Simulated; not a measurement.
Cf, configuration [Rn] 5f9.25 7s2 7p0.75 (fractional occupations, a model configuration). Calculated with a radial shooting solver on a logarithmic mesh with Libxc functionals: Dirac Kohn-Sham, PBEsol, spin-unpolarised, spherical densities, finite nucleus; open shells are shared between the two j in proportion to 2j + 1; Fermi nuclear charge, rms radius 5.84 fm (estimated from 0.836 A^(1/3) + 0.57 fm).

Spin-orbit splittings of the eigenvalues, e(l+1/2) - e(l-1/2), with zeta = 2 splitting/(2l+1) and mean radii in bohr:

shell	occ.	splitting (eV)	zeta (eV)	<r> j=l-1/2	<r> j=l+1/2
2p	6	5263	3509	0.04101	0.05209
3p	6	1233	821.7	0.1250	0.1448
3d	10	240.6	96.23	0.1244	0.1301
4p	6	331.6	221.1	0.2859	0.3241
4d	10	59.53	23.81	0.3183	0.3294
4f	14	16.32	4.662	0.3132	0.3185
5p	6	84.52	56.34	0.6086	0.6892
5d	10	12.58	5.034	0.7570	0.7848
5f	9.25	1.696	0.4846	1.137	1.176
6p	6	13.47	8.980	1.442	1.705
7p	0.75	0.8352	0.5568	4.776	5.771

The run behind this needed 0.21 s on one thread (processor not recorded).
